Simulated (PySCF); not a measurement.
A species of formula C7H4FN has this rotational fingerprint, computed with PBE0/def2-SVPD in PySCF (dipole) on a GFN2-xTB geometry, gas phase:

* Rotational constants: A = 5680, B = 984.6, C = 839.1 MHz
* Dipole components: |μa| = 3.13 D, |μb| = 0.00 D, |μc| = 0.00 D
* Inertial defect: 0.00 u·Å²
* κ: -0.94

Question: Which structure is it? (One computed conformer of each.)
A. `C1=C(C#N)[C@]2(F)[C@@H]3[C@H]1[C@H]23`
B. `C(/C#N)=C1C=CC\1=C/F`
C. `N#Cc1ccc(F)cc1`

Answer: C. It is N#Cc1ccc(F)cc1, a near-prolate asymmetric top, point group C2v. The candidates at the same level (rigid rotor, commonest isotopes):

| SMILES | A (MHz) | B (MHz) | C (MHz) | μa (D) | μb (D) | μc (D) | Δ (u·Å²) | point group | rotor |
| --- | --- | --- | --- | --- | --- | --- | --- | --- | --- |
| N#Cc1ccc(F)cc1 | 5680 | 984.6 | 839.1 | 3.13 | 0.00 | 0.00 | 0.00 | C2v | near-prolate asymmetric top |
| N#CC1=C[C@H]2[C@@H]3[C@H]2[C@]13F | 3267 | 1583 | 1151 | 5.83 | 2.01 | 0.00 | -34.78 | Cs | asymmetric top |
| N#C/C=C1C=CC/1=C\F | 2253 | 1365 | 850.1 | 2.05 | 4.30 | 0.00 | 0.00 | Cs | asymmetric top |

`N#C/C=C1C=CC/1=C\F` has A 60 % too low; `N#CC1=C[C@H]2[C@@H]3[C@H]2[C@]13F` has B 61 % too high. In the right answer the symmetry axis of this C2v structure is a, so μb and μc vanish by symmetry. No structure here is proved a minimum.

Time and hardware: 3 timed runs behind this (TDDFT PBE0/def2-SVPD; inputs of 13 atoms) took 32 to 43 s of wall time each, on one thread of AMD EPYC 7R43 or Arm Neoverse V1. The hosts were shared with other jobs, which can slow a run.
